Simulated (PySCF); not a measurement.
Al(OH)2 (AlH2O2), SMILES [OH][Al+][OH], charge +1. Heavy atoms are numbered as in [Al+:1]([OH:2])[OH:4]. Hydrogens are named by the atom that carries them.

Coordinates come from a B3LYP-D3(BJ)/def2-TZVP optimisation. The spin state was assumed, not searched. The isomer is the one that the SMILES or the coordinates give; other isomers of the formula were not compared. One conformer was computed; it need not be the lowest.

Level of theory: PBE/def2-TZVPD (PySCF).

Atomic charges (e), one atom of each kind:

```csv
atom,meta-Löwdin,IAO
Al1,1.56,(withheld)
O2 (OH),-0.70,(withheld)
H on O2,0.42,(withheld)
```

Question: Fill in the missing entries. (The exact figures need the calculation; the answer reports its results.)

Answer: 
- Al1, IAO: 1.65
- O2 (OH), IAO: -0.76
- H on O2, IAO: 0.44
